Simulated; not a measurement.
The gradient vanishes at this geometry of C4H7F (drawn as C/C=C(/C)F).

```xyz
12

C      1.6351     1.0682     0.0744
C      0.2838     0.5661    -0.2977
C     -0.3132    -0.4949     0.2231
C     -1.6477    -1.0501    -0.0967
F      0.3157    -1.2175     1.1775
H      1.5823     2.0941     0.4513
H      2.0928     0.4464     0.8432
H      2.3005     1.0833    -0.7940
H     -0.2737     1.1022    -1.0581
H     -1.5590    -2.0810    -0.4510
H     -2.1353    -0.4535    -0.8667
H     -2.2812    -1.0631     0.7948
```
Charge 0, spin multiplicity 1.

### Question
Is this stationary point a minimum or a saddle point for PBE0-D3(BJ)/def2-TZVP, restricted as run? Give the evidence from the Hessian.

### Answer
Minimum. Harmonic wavenumbers (cm⁻¹): 137, 194, 242, 243, 395, 553 (the lowest ones). The finite-difference Hessian keeps the D3 coordination weights fixed.
